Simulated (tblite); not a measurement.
All values are computed: GFN2-xTB (tblite) harmonic vibrations without scaling, gas phase. The method is semi-empirical: single wavenumbers can be off by several per cent or more. Modes of hydrogen on silicon can be 10 to 20 % off. One conformer each. Open shells enter through the occupations alone, without spin polarisation, and single modes of such species can be off by tens of per cent. Thermal functions are those of the rigid rotor and harmonic oscillator, without mixing of conformers.

**Question.** Order these by their ideal-gas entropy at 298.15 K and 1 bar, highest first (cal/(mol K)).
A. `CN[C@@H]1[C]2C[C@H]3[C@@H]2[C@H]31` [radical]
B. `[SiH3][SiH2]NC[C@@H]1[CH]C1` [radical]
C. `NCC1=C[C@@H]2[CH]C[C@H]12` [radical]
D. `C=N[C@@H]1CC[C@@H]2[CH][C@@H]21` [radical]

**Answer.** B (105.9), C (88.9), D (86.3), A (84.9).

```tsv
SMILES	atoms	mass (u)	symmetry number	modes under 300 cm⁻¹	ZPE (kcal/mol)	S translation (cal/(mol K))	S rotation	S vibration	S spin	S	Cp
[SiH3][SiH2]NC[C@@H]1[CH]C1	19	130.05	1	7	88.5	40.5	29.4	34.6	1.4	105.9	41.6
NCC1=C[C@@H]2[CH]C[C@H]12	18	108.08	1	4	93.7	40.0	27.9	19.7	1.4	88.9	32.2
C=N[C@@H]1CC[C@@H]2[CH][C@@H]21	18	108.08	1	4	94.2	40.0	27.7	17.2	1.4	86.3	30.8
CN[C@@H]1[C]2C[C@H]3[C@@H]2[C@H]31	18	108.08	1	4	95.2	40.0	27.6	15.9	1.4	84.9	29.6
```

Entropies and Cp are for 298.15 K and 1 bar.

Timing: 4 timed runs behind this (GFN2-xTB harmonic vibrations; inputs of 18 to 19 atoms) took 0.44 to 0.62 s of wall time each, on one thread of Arm Neoverse V1 or Arm Neoverse V2. The hosts were shared with other jobs, which can slow a run.
